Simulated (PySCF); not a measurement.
Tautomers of O=C1CC=CC1. All species are isolated molecules in the gas phase. One relaxed conformer stands for each flexible species; it need not be the lowest. Strings in code marks are SMILES.

The four lowest singlet excitations (Tamm–Dancoff). Level of theory: ωB97X-D3(BJ)/def2-TZVP // B3LYP-D3(BJ)/def2-TZVP run with PySCF. Excitations are Tamm–Dancoff values on a coarser integration grid. The basis has no diffuse functions, so Rydberg states are missing or too high.

```
state  energy (eV)  wavelength (nm)  oscillator strength
-----  -----------  ---------------  -------------------
S1            4.14              299                0.000
S2            6.72              184                0.437
S3            7.32              169                0.000
S4            8.01              155                0.000
```

### Question
Identify which member gives these states.
(A) `OC1=CC=CC1` (H–O–C–C torsion 180°)
(B) `O=C1CC=CC1`
(C) `O=C1C=CCC1`

### Answer
C, `O=C1C=CCC1`
